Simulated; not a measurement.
All-electron atom: Cs in [Xe] 6s1. Calculated with a radial shooting solver on a logarithmic mesh with Libxc functionals: scalar-relativistic Kohn-Sham, r2SCAN, spin-polarised, spherical densities, finite nucleus; open shells are filled with parallel spins first (spin-orbit coupling, left out, can overturn this in heavy ions); meta-GGA in the generalised Kohn-Sham scheme; Fermi nuclear charge, rms radius 4.8041 fm.

Normalised radial functions P(r) = r R(r), r in bohr:

r         4d down  5s down  5p down
0.002343   0.0000   0.0557   0.0022
0.00275    0.0001   0.0629   0.0029
0.003201   0.0001   0.0703   0.0038
0.003757   0.0002   0.0786   0.0050
0.004409   0.0002   0.0873   0.0066
0.005132   0.0004   0.0959   0.0086
0.006023   0.0006   0.1047   0.0113
0.007068   0.0009   0.1131   0.0148
0.008228   0.0014   0.1201   0.0191
0.009656   0.0021   0.1258   0.0248
0.01133    0.0032   0.1287   0.0320
0.01319    0.0049   0.1281   0.0406
0.01548    0.0075   0.1224   0.0515
0.01817    0.0114   0.1105   0.0648
0.02115    0.0169   0.0922   0.0795
0.02482    0.0254   0.0646   0.0970
0.02912    0.0378   0.0281   0.1161
0.0339     0.0544  -0.0141   0.1347
0.03979    0.0789  -0.0643   0.1530
0.04669    0.1125  -0.1163   0.1672
0.05436    0.1549  -0.1614   0.1737
0.06379    0.2121  -0.1963   0.1691
0.07485    0.2832  -0.2085   0.1484
0.08714    0.3624  -0.1908   0.1107
0.1023     0.4537  -0.1358   0.0512
0.12       0.5446  -0.0446  -0.0258
0.1397     0.6179   0.0657  -0.1073
0.1639     0.6632   0.1851  -0.1875
0.1924     0.6546   0.2767  -0.2427
0.224      0.5771   0.3074  -0.2534
0.2628     0.4092   0.2564  -0.2063
0.3084     0.1535   0.1167  -0.0975
0.3591    -0.1527  -0.0740   0.0485
0.4214    -0.5049  -0.2835   0.2139
0.4945    -0.8337  -0.4317   0.3446
0.5757    -1.0718  -0.4581   0.3940
0.6756    -1.2000  -0.3357   0.3382
0.7928    -1.1874  -0.0782   0.1719
0.9229    -1.0627   0.2325  -0.0587
1.083     -0.8547   0.5482  -0.3271
1.271     -0.6205   0.7807  -0.5680
1.48      -0.4164   0.8818  -0.7268
1.736     -0.2472   0.8563  -0.7948
2.038     -0.1303   0.7259  -0.7626
2.372     -0.0626   0.5515  -0.6595
2.784     -0.0251   0.3653  -0.5089
3.267     -0.0086   0.2130  -0.3518
3.803     -0.0026   0.1115  -0.2227
4.463     -0.0006   0.0481  -0.1233
5.237     -0.0001   0.0175  -0.0611
6.097     0.0000   0.0047  -0.0247
7.155     0.0000   0.0009  -0.0075
8.396     0.0000   0.0001  -0.0019
9.775     0.0000   0.0000  -0.0004
11.47     0.0000   0.0000  0.0000
13.46     0.0000   0.0000  0.0000
15.67     0.0000   0.0000  0.0000
18.39     0.0000   0.0000  0.0000

4d down: eigenvalue -75.724 eV, 1 radial node at r = 0.334 bohr, <r> = 0.837 bohr, 90 % of the charge inside 1.27 bohr. 5s down: eigenvalue -27.565 eV, 4 radial nodes at r = 0.0323, 0.128, 0.340, 0.825 bohr, <r> = 1.75 bohr, 90 % of the charge inside 2.54 bohr. 5p down: eigenvalue -13.975 eV, 3 radial nodes at r = 0.114, 0.342, 0.890 bohr, <r> = 2.08 bohr, 90 % of the charge inside 3.07 bohr.

Time and hardware: the calculation behind this needed 0.33 s on one thread (processor not recorded).
